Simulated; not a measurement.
Values are calculated unless marked as measured or tabulated.
The terbium ion Tb+, 64 electrons, occupied as [Xe] 4f9 6s1. Level of theory: Dirac Kohn-Sham, XLYP, spin-unpolarised, spherical densities, point nucleus; open shells are shared between the two j in proportion to 2j + 1 (a radial shooting solver on a logarithmic mesh with Libxc functionals).

Normalised radial functions P(r) = r R(r) (large component), r in bohr:

r           4f5/2    6s1/2
0.0007707  0.0000   0.0116
0.001044   0.0000   0.0149
0.001427   0.0000   0.0190
0.001934   0.0000   0.0239
0.002621   0.0000   0.0297
0.00358    0.0000   0.0364
0.004852   0.0000   0.0430
0.006576   0.0000   0.0488
0.008984   0.0000   0.0520
0.01218    0.0001   0.0497
0.0165     0.0002   0.0387
0.02236    0.0007   0.0161
0.03055    0.0020  -0.0190
0.04141    0.0056  -0.0573
0.05612    0.0150  -0.0817
0.07667    0.0389  -0.0660
0.1039     0.0911   0.0014
0.1408     0.1942   0.0889
0.1924     0.3753   0.1150
0.2607     0.6216   0.0163
0.3534     0.8808  -0.1353
0.4827     1.0528  -0.1546
0.6542     1.0433   0.0349
0.8867     0.8770   0.2505
1.211      0.6333   0.2433
1.642      0.4051  -0.0324
2.225      0.2296  -0.3865
3.04       0.1127  -0.5878
4.119      0.0476  -0.5239
5.583      0.0156  -0.3025
7.627      0.0034  -0.1036
10.34      0.0004  -0.0186

4f5/2: eigenvalue -9.653 eV, 0 radial nodes, <r> = 0.894 bohr, 90 % of the charge inside 1.57 bohr. 6s1/2: eigenvalue -8.809 eV, 5 radial nodes at r = 0.0261, 0.103, 0.269, 0.627, 1.60 bohr, <r> = 3.75 bohr, 90 % of the charge inside 5.47 bohr.

Run time: the calculation behind this took 0.3 s on one thread of Arm Neoverse N1. The host was shared, so the time is rough.
